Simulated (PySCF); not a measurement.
Fill in the blanks.

Species: C₇H₁₀.
Structure used (GFN2-xTB), in Å, numbered top down from 1:
```
atom  x, y, z in Å
C1     3.4722    0.7287   -0.1316
C2     2.3860    0.0017   -0.0307
C3     1.6889   -1.2637    0.0851
C4     0.9466   -0.1634    0.0533
C5    -0.3737    0.4727    0.0806
C6    -1.5128   -0.5409    0.2041
C7    -2.8687    0.1520    0.2311
H8     4.4505    0.2797   -0.1534
H9     3.4263    1.8025   -0.1972
H10    1.7474   -2.3231    0.1497
H11   -0.4039    1.1761    0.9199
H12   -0.4940    1.0639   -0.8338
H13   -1.4692   -1.2335   -0.6392
H14   -1.3776   -1.1219    1.1190
H15   -2.9312    0.8343    1.0763
H16   -3.0226    0.7232   -0.6821
H17   -3.6710   -0.5765    0.3188
```

```csv
property,level,value
point group of the GFN2-xTB geometry,GFN2-xTB,Cs
"rotational constants A, B, C of the GFN2-xTB geometry",GFN2-xTB,"9.709, 1.136, 1.036 GHz"
dipole moment,wB97X-D/def2-SVPD,?
HOMO energy,wB97X-D/def2-SVPD,?
LUMO energy,wB97X-D/def2-SVPD,1.73 eV
lowest singlet excitation,TDDFT wB97X-D/def2-SVPD,?
strongest line among the 8 lowest singlet transitions,TDDFT wB97X-D/def2-SVPD,?
lowest triplet excitation (Tamm–Dancoff),TDA wB97X-D/def2-SVPD,3.73 eV
static isotropic polarisability,wB97X-D/def2-SVPD,84.2 au
electronic spatial extent ⟨r²⟩ about the centre of nuclear charge,wB97X-D/def2-SVPD,?
13C chemical shifts (computed TMS as zero) by class,GIAO PBE0/pcSseg-1,?
1H chemical shifts (computed TMS as zero) by class,GIAO PBE0/pcSseg-1,?
largest of the computed one-bond spin–spin couplings (means over like bonds),"B3LYP/pcJ-1, spin–dipole term left out","13C–1H +231.1 (C3–H10), 13C–1H +169.0 (C1–H8), 13C–1H +168.3 (C1–H9), 13C–1H +135.4 (C5–H11 and 1 like it), 13C–1H +134.7 (C6–H13 and 1 like it), 13C–1H +131.8 (C7–H15 and 2 like it), 13C–13C +113.3 (C1–C2), 13C–13C +55.3 (C4–C5) Hz"
```

Electronic properties: PySCF, gas phase, density fitting. NMR classes are plain means over equivalent atoms (diastereotopic ones count apart unless rotation or inversion swaps them), as if these changed places fast; in this geometry the members of some classes differ.

**Question.** What are the 13C chemical shifts (computed TMS as zero) by class?

**Answer.** 156.0 (C4), 133.0 (C3), 127.5 (C2), 62.3 (C1), 32.5 (C5), 24.4 (C6), 16.6 (C7) ppm.

**Question.** What is the lowest singlet excitation?

**Answer.** 4.87 eV (254 nm, f = 0.031).

**Question.** Give the dipole moment.

**Answer.** 2.71 D.

**Question.** What is the strongest line among the 8 lowest singlet transitions?

**Answer.** S6 at 7.11 eV (174 nm, f = 0.622).

**Question.** What is the electronic spatial extent ⟨r²⟩ about the centre of nuclear charge?

**Answer.** 1149 bohr².

**Question.** What are the 1H chemical shifts (computed TMS as zero) by class?

**Answer.** 7.70 (H10), 3.89 (H9), 3.84 (H8), 2.51 (H11/H12), 1.79 (H13/H14), 1.17 (H15/H16/H17) ppm.

**Question.** Give the HOMO energy.

**Answer.** -7.62 eV.

The largest Löwdin shares of the HOMO are 0.39 on C1, 0.25 on C2, 0.14 on C3 and 0.11 on C4. The vertical singlet–triplet gap S1 − T1 is 1.14 eV (TDDFT singlet less Tamm–Dancoff triplet; S1: HOMO→LUMO, weight 0.98; T1: HOMO→LUMO, weight 0.92). The dipole matches unit charges of opposite sign 0.56 Å apart (1 e·Å = 4.8032 D). With B = h/(8π²I), that is 505.379 GHz u Å² over I, the principal moments of inertia are 52.1, 445.0 and 487.7 u Å² (most abundant isotopes); the inertial defect Ic − Ia − Ib is -9.4 u Å² (zero for a rigid planar frame, negative otherwise). No computed singlet falls in the visible range (750 to 380 nm, 1.65 to 3.26 eV); S1 lies 1.61 eV above its blue end. A dipole of 2.71 D is allowed in Cs, and pure rotational transitions are dipole-allowed.

One conformer stands for the species.

Wall-clock times with 17 atoms in the input: PBE0/pcSseg-1 NMR shielding, 15 s; TDDFT wB97X-D/def2-SVPD, 36 s; B3LYP/pcJ-1 indirect spin-spin coupling, 75 s. They ran on one thread (processor not recorded). The times give a sense of scale, and aren't a controlled comparison.
